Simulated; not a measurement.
Values are calculated unless marked as measured or tabulated.
All-electron atom: Th LXXVI in [He] 2s2 2p5.5 3s2 3p3 4f0.5 (fractional occupations, a model configuration). Level of theory: Dirac Kohn-Sham, BLYP, spin-unpolarised, spherical densities, point nucleus; open shells fill j = l - 1/2 first (a radial shooting solver on a logarithmic mesh with Libxc functionals).

Normalised radial functions P(r) = r R(r) (large component), r in bohr:

```
   r/bohr * 3s1/2 (the largest magnitude, 3.02, reaches the edge; | marks zero)
0.0009808                             |    *
 0.001106                             |    *
 0.001237                             |     *
 0.001384                             |     *
 0.001547                             |      *
 0.001745                             |      *
 0.001952                             |       *
 0.002183                             |       *
 0.002461                             |        *
 0.002753                             |        *
 0.003079                             |        *
 0.003444                             |         *
 0.003883                             |         *
 0.004343                             |         *
 0.004858                             |         *
 0.005434                             |          *
 0.006127                             |         *
 0.006853                             |         *
 0.007665                             |         *
 0.008573                             |        *
 0.009666                             |       *
  0.01081                             |      *
  0.01209                             |    *
  0.01363                             |  *
  0.01525                             |*
  0.01706                            *|
  0.01908                         *   |
  0.02151                      *      |
  0.02406                    *        |
  0.02691                 *           |
   0.0301               *             |
  0.03394             *               |
  0.03796             *               |
  0.04246             *               |
  0.04788               *             |
  0.05355                  *          |
   0.0599                      *      |
    0.067                           * |
  0.07554                             |    *
  0.08449                             |          *
   0.0945                             |                *
   0.1057                             |                     *
   0.1192                             |                         *
   0.1333                             |                          *
   0.1491                             |                         *
   0.1668                             |                       *
    0.188                             |                  *
   0.2103                             |              *
   0.2352                             |         *
   0.2652                             |      *
   0.2967                             |   *
   0.3318                             | *
   0.3712                             |*
   0.4185                             *
   0.4681                             *
   0.5236                             *
   0.5856                             *
   0.6603                             *
   0.7385                             *
```

3s1/2: eigenvalue -10865.9 eV, 2 radial nodes at r = 0.0162, 0.0693 bohr, <r> = 0.142 bohr, 90 % of the charge inside 0.208 bohr.

Cost: the run behind this took 0.07 s of wall time on one thread (processor not recorded).
